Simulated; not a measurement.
A nudged elastic band was laid between two geometries of CH5BNO (9 atoms, charge 1, multiplicity 1).

All numbers below come from RKS r2SCAN/6-31G.

```yaml
movable_images: 9
climbing_image: yes
spring: 5.0 eV/Å²
optimiser: quadratic models (default)
start_path: through a guess of the saddle point
force_threshold: 0.05 eV/Å
iteration_limit: 60
end_points: relaxed
```

First end point:

```xyz
9
Properties=species:S:1:pos:R:3
B -0.077 1.016 -0.914
N 0.505 -0.256 -0.438
C 0.183 -0.921 0.673
O -0.715 -0.558 1.542
H 0.337 1.460 -1.925
H -0.927 1.525 -0.255
H 1.235 -0.695 -1.001
H 0.677 -1.852 0.930
H -1.218 0.281 1.389
```

Last end point:

```xyz
9
Properties=species:S:1:pos:R:3
B -0.085 1.015 -0.900
N 0.673 -0.238 -0.686
C 0.668 -1.179 0.264
O -0.406 -0.753 1.313
H 0.159 1.644 -1.868
H -0.905 1.341 -0.100
H 1.367 -0.477 -1.401
H -0.476 -1.393 2.051
H -0.996 0.040 1.328
```

Problem. What changes between the two ends?

Solution. Bonds broken: C3–H8. Bonds formed: O4–H8.

Problem. Give the energies along the band, and the barrier.

Solution. The forces met the threshold. The highest image is number 5 of 0 to 10, 93.3 kcal/mol above the first end and 29.4 kcal/mol above the last; the last end lies 63.9 kcal/mol above the first. Neighbouring images differ by up to 1.4 eV, so the band resolves the path poorly. A vibrational analysis at the climbing image gives one clearly imaginary mode, 1778i cm⁻¹: a first-order saddle point. The orbitals stay closed-shell, which can raise the energy where a bond breaks towards radicals; this wasn't checked here. Limits of this set-up: no polarisation functions.

| image | path coordinate (Å) | energy (kcal/mol) | C3–H8 (Å) | O4–H8 (Å) |
| --- | --- | --- | --- | --- |
| 0 | 0.00 | 0.0 | 1.09 | 2.00 |
| 1 | 0.25 | 4.2 | 1.09 | 1.88 |
| 2 | 0.51 | 19.6 | 1.11 | 1.72 |
| 3 | 0.76 | 47.0 | 1.16 | 1.54 |
| 4 | 1.02 | 78.9 | 1.27 | 1.35 |
| 5 | 1.27 | 93.3 | 1.44 | 1.17 |
| 6 | 1.49 | 85.4 | 1.62 | 1.04 |
| 7 | 1.70 | 73.1 | 1.81 | 0.99 |
| 8 | 1.92 | 66.3 | 2.00 | 0.98 |
| 9 | 2.13 | 64.4 | 2.10 | 0.98 |
| 10 | 2.34 | 63.9 | 2.13 | 0.98 |

Problem. What is the geometry of the highest image?

Solution. 
```xyz
9
Properties=species:S:1:pos:R:3:forces:R:3
B -0.066 1.049 -0.961 0.01 -0.01 0.00
N 0.627 -0.225 -0.632 0.00 0.02 -0.03
C 0.448 -1.017 0.406 -0.01 -0.01 0.03
O -0.540 -0.666 1.407 0.02 -0.01 -0.02
H 0.256 1.590 -1.959 0.00 0.01 0.00
H -0.894 1.445 -0.208 0.00 0.00 0.00
H 1.345 -0.570 -1.274 0.00 0.00 0.01
H 0.027 -1.661 1.627 0.00 0.00 0.00
H -1.204 0.055 1.593 -0.01 0.01 0.01
```

The band took 10 iterations and about 100 core-seconds.

Time of the run: 97 s on 1 thread of AMD EPYC 9R45 96-Core Processor (Zen 5) (shared host), peak memory 0.13 GiB.
